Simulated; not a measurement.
All-electron atom: Db2+ in [Rn] 5f14 6d2 7s1 (the NIST ground configuration).

Method: scalar-relativistic Kohn-Sham, PBE, spin-polarised, spherical densities, finite nucleus; open shells are filled with parallel spins first (spin-orbit coupling, left out, can overturn this in heavy ions); Fermi nuclear charge, rms radius 5.96 fm (estimated from 0.836 A^(1/3) + 0.57 fm); hard spherical wall at 5 bohr; computed with a radial shooting solver on a logarithmic mesh with Libxc functionals.

Energy parts (eV):
part                       energy
total                 -1073417.63
kinetic                1351032.92
electron-nucleus      -2796839.59
Hartree                 388795.14
exchange-correlation    -16406.10

Orbitals (lengths in bohr, moments of r in powers of bohr; r(max) is where P^2 peaks; r(90%) holds 90 % of the orbital's charge):
| orbital | occ. | eigenvalue (eV) | r(90%) | <r^2> | r(max) | <r> |
|---|---|---|---|---|---|---|
| 1s up | 1 | -161645.3 | 0.0208 | 0.0001756 | 0.006214 | 0.01105 |
| 1s down | 1 | -161645.3 | 0.0208 | 0.0001756 | 0.006214 | 0.01105 |
| 2s up | 1 | -31915.76 | 0.0730 | 0.002575 | 0.03880 | 0.04635 |
| 2s down | 1 | -31915.71 | 0.0730 | 0.002575 | 0.03880 | 0.04635 |
| 2p up | 3 | -25019.43 | 0.0743 | 0.002515 | 0.03476 | 0.04520 |
| 2p down | 3 | -25019.39 | 0.0743 | 0.002515 | 0.03476 | 0.04520 |
| 3s up | 1 | -8400.982 | 0.177 | 0.01660 | 0.1112 | 0.1202 |
| 3s down | 1 | -8400.967 | 0.177 | 0.01660 | 0.1112 | 0.1202 |
| 3p up | 3 | -6540.620 | 0.192 | 0.01901 | 0.1176 | 0.1279 |
| 3p down | 3 | -6540.606 | 0.192 | 0.01901 | 0.1176 | 0.1279 |
| 3d up | 5 | -5250.052 | 0.181 | 0.01607 | 0.09689 | 0.1173 |
| 3d down | 5 | -5250.021 | 0.181 | 0.01607 | 0.09689 | 0.1173 |
| 4s up | 1 | -2315.503 | 0.368 | 0.07467 | 0.2463 | 0.2572 |
| 4s down | 1 | -2315.461 | 0.368 | 0.07467 | 0.2463 | 0.2572 |
| 4p up | 3 | -1711.525 | 0.408 | 0.09123 | 0.2703 | 0.2835 |
| 4p down | 3 | -1711.484 | 0.408 | 0.09123 | 0.2703 | 0.2835 |
| 4d up | 5 | -1219.616 | 0.431 | 0.09841 | 0.2727 | 0.2927 |
| 4d down | 5 | -1219.568 | 0.431 | 0.09841 | 0.2727 | 0.2927 |
| 4f up | 7 | -738.6083 | 0.428 | 0.09104 | 0.2316 | 0.2805 |
| 4f down | 7 | -738.5653 | 0.428 | 0.09104 | 0.2316 | 0.2805 |
| 5s up | 1 | -567.3400 | 0.725 | 0.2971 | 0.4962 | 0.5155 |
| 5s down | 1 | -567.2496 | 0.725 | 0.2971 | 0.4962 | 0.5155 |
| 5p up | 3 | -370.6519 | 0.836 | 0.3899 | 0.5604 | 0.5895 |
| 5p down | 3 | -370.5751 | 0.836 | 0.3899 | 0.5605 | 0.5895 |
| 5d up | 5 | -197.8709 | 0.977 | 0.5165 | 0.6209 | 0.6747 |
| 5d down | 5 | -197.7876 | 0.976 | 0.5161 | 0.6209 | 0.6745 |
| 6s up | 1 | -100.6313 | 1.58 | 1.380 | 1.022 | 1.112 |
| 6s down | 1 | -100.0884 | 1.57 | 1.368 | 1.021 | 1.107 |
| 6p up | 3 | -53.9089 | 2.04 | 2.239 | 1.251 | 1.412 |
| 6p down | 3 | -52.7331 | 2.01 | 2.194 | 1.244 | 1.398 |
| 5f up | 7 | -40.2174 | 1.40 | 0.9690 | 0.7219 | 0.9005 |
| 5f down | 7 | -39.9115 | 1.39 | 0.9511 | 0.7213 | 0.8937 |
| 7s up | 1 | -20.3430 | 3.55 | 7.178 | 2.433 | 2.564 |
| 6d up | 2 | -18.6256 | 3.08 | 4.890 | 1.767 | 2.084 |
| 7s down | 0 | -18.0983 | 3.55 | 7.198 | 2.439 | 2.568 |
| 6d down | 0 | -16.5709 | 3.07 | 4.814 | 1.733 | 2.066 |
| 7p up | 0 | -9.9342 | 3.93 | 9.304 | 2.992 | 2.927 |
| 7p down | 0 | -7.8851 | 3.92 | 9.313 | 2.990 | 2.932 |
| 6f up | 0 | 1.6825 | 3.99 | 9.639 | 3.053 | 3.000 |
| 6f down | 0 | 3.8805 | 3.99 | 9.664 | 3.063 | 3.006 |
| 7d up | 0 | 4.5573 | 4.19 | 10.34 | 3.587 | 3.025 |
| 7d down | 0 | 6.4586 | 4.18 | 10.30 | 3.571 | 3.020 |

The highest occupied level is 6d up at -18.626 eV. The density falls to 0.001 e/bohr^3 at r = 3.94 bohr. The spin density at the nucleus is 894.6 e/bohr^3 (1s 2.8, 2s -1.7, 3s 1.4, 4s 1.2, 5s 1.6, 6s -63.1, 7s 952.3). The electron density at the nucleus is 2.137e+07 e/bohr^3 (large components only).

Run time: the calculation behind this took 0.39 s of wall time on one thread (processor not recorded).
